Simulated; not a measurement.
The numbers below are computed, except where a source is named.
Ionisation ladder of selenium, from Se XXIII to Se XXXIV. Each ion is in the ground configuration listed by NIST, and IE = E(next ion) - E(this ion), with E = 0 for the bare nucleus. Code: a radial shooting solver on a logarithmic mesh with Libxc functionals. Model: scalar-relativistic Kohn-Sham, PBEsol, spin-polarised, spherical densities, finite nucleus; open shells are filled with parallel spins first; Fermi nuclear charge, rms radius 4.14 fm.

| species | configuration | E (hartree) | IE, Delta-SCF (eV) | -e(HOMO) (eV) | HOMO | <r> HOMO (bohr) | IE, NIST (eV) | kind | error (eV) |
|---|---|---|---|---|---|---|---|---|---|
| Se XXIII | [Ne] 3s2 | -2129.53878 | 988.32 | 968.13 | 3s | 0.480 | 990 | semi-emp. | -1.3 |
| Se XXIV | [Ne] 3s1 | -2093.21867 | 1038.4 | 1018.1 | 3s up | 0.475 | 1036.4 | semi-emp. | +2.1 |
| Se XXV | [Ne] | -2055.05687 | 2552.7 | 2487.8 | 2p | 0.167 | 2541 | semi-emp. | +12.0 |
| Se XXVI | [He] 2s2 2p5 | -1961.24687 | 2683.7 | 2618.7 | 2p down | 0.165 | 2674 | semi-emp. | +9.7 |
| Se XXVII | [He] 2s2 2p4 | -1862.62394 | 2813.3 | 2749.4 | 2p down | 0.163 | 2820 | semi-emp. | -6.7 |
| Se XXVIII | [He] 2s2 2p3 | -1759.23526 | 2993.0 | 2923.6 | 2p up | 0.160 | 2964 | semi-emp. | +29.0 |
| Se XXIX | [He] 2s2 2p2 | -1649.24322 | 3132.8 | 3063.4 | 2p up | 0.158 | 3146 | semi-emp. | -13.2 |
| Se XXX | [He] 2s2 2p1 | -1534.11413 | 3271.0 | 3202.8 | 2p up | 0.156 | 3302 | semi-emp. | -30.8 |
| Se XXXI | [He] 2s2 | -1413.90772 | 3503.3 | 3451.9 | 2s | 0.181 | 3507 | semi-emp. | -3.7 |
| Se XXXII | [He] 2s1 | -1285.16319 | 3638.5 | 3586.7 | 2s up | 0.179 | 3636.5 | theory | +2.0 |
| Se XXXIII | [He] | -1151.45055 | 15372.8 | 15161.1 | 1s | 0.0438 | 15367.5 | theory | +5.3 |
| Se XXXIV | 1s1 | -586.50921 | 15959.7 | 15744.4 | 1s up | 0.0433 | 15968.1 | theory | -8.4 |

Reference values: NIST Atomic Spectra Database (exp. = measured, semi-emp. = semi-empirical, theory = theoretical value adopted there). Errors are taken from the NIST values before rounding. The ionisation energy per charge of the ion left behind rises most, in proportion, at Se XXXIII ([He]), from 113.70 to 465.84 eV. Against the entries that are not theoretical the mean signed error is 0.0 % and the largest +1.0 %. Open shells are spherical and high-spin; term and fine-structure splittings are not resolved.

Cost: 12 timed runs behind this needed 0.02 to 0.09 s of wall time each (median 0.06 s), on one thread (processor not recorded).
